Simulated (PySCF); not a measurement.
Compound: C5H4F2O2.
Z-matrix (Å and degrees, GFN2-xTB geometry), rows numbered from 1:
```
C 
C   1  1.4675
C   2  1.3531  1  139.62
C   3  1.4533  2  138.58  1    -0.02
O   4  1.2034  3  123.62  2     0.01
O   3  1.4131  2   96.78  1   179.95
C   6  1.4074  3   87.90  2    -0.01
F   7  1.3379  2  117.32  1   -64.40
F   7  1.3378  2  117.30  1    64.50
H   1  1.0901  2  109.88  3    58.98
H   1  1.0865  2  110.53  3  -179.87
H   1  1.0901  2  109.86  3   -58.72
H   4  1.1026  3  113.24  2   179.99
```

NICS = −σ at a ghost point: NICS(0) at the centroid of the ring atoms, NICS(1) 1 Å to either side along the normal of their mean plane, zz for the tensor component along that normal. Level: GIAO PBE0/pcSseg-1 (PySCF, non-relativistic, gas phase) on the GFN2-xTB geometry, one conformer.

Ring bond lengths (Å), with Mayer bond orders in brackets: C2–C3 1.353 (1.59), C3–O6 1.413 (0.88), O6–C7 1.407 (0.96), C7–C2 1.523 (1.06).

**Question.** Give the NICS values of each ring in ppm.

**Answer.** 
```
       ring                                                     type  NICS(0)  NICS(1), two faces  NICS(1)zz, two faces  rms pucker (Å)  centre to ring atoms, mean (Å)
C2–C3–O6–C7  4-membered ring with O; formal bonds 1 double, 3 single     -3.0         -0.9 / -0.9             5.4 / 5.4            0.00                            1.01
```

**Question.** What do they say, and how far can they be read as aromaticity?

**Answer.** 
- C2–C3–O6–C7: mean NICS(1)zz 5.4 ppm, deshielded. C7 has four or more neighbours, so the value isn't read as a sign of a π ring current.

**Question.** What is the mean of the two in-plane components of NICS at the first NICS(1) probe listed for ring C2–C3–O6–C7, 1 Å off the ring?

**Answer.** The isotropic value is a third of the trace: (3 × -0.9 − (5.4))/2 = -4.1 ppm.

**Question.** Give the inner angles of the rings and the Hirshfeld charges of the ring atoms.

**Answer.** 
- C2–C3–O6–C7: C2 85.6° (-0.005 e), C3 96.8° (+0.059 e), O6 87.9° (-0.167 e), C7 89.7° (+0.239 e); sum 360.0° against 360° for a flat convex ring.

**Question.** How shielded are the nuclei of the rings and their hydrogens (means over atoms taken as equivalent)?

**Answer.** 
```json
{"atoms": "C2", "environment": "fully substituted alkene carbon", "σ isotropic (ppm)": "43.1", "principal values of the symmetric part, first atom (ppm)": "-38.8, 40.5, 127.6"}
{"atoms": "C3", "environment": "vinylic carbon bearing oxygen", "σ isotropic (ppm)": "22.1", "principal values of the symmetric part, first atom (ppm)": "-78.0, 47.8, 96.4"}
{"atoms": "O6", "environment": "cyclic ether oxygen", "σ isotropic (ppm)": "144.1", "principal values of the symmetric part, first atom (ppm)": "94.4, 148.3, 189.5"}
{"atoms": "C7", "environment": "CF2 carbon", "σ isotropic (ppm)": "58.8", "principal values of the symmetric part, first atom (ppm)": "43.8, 57.9, 74.6"}
```

Time: 23 s; peak memory 0.81 GiB. Hardware: Arm Neoverse V2, one thread, no GPU, shared host with 192 logical CPUs at a one-minute load of 74. This is the whole shielding run at PBE0/pcSseg-1, SCF included.
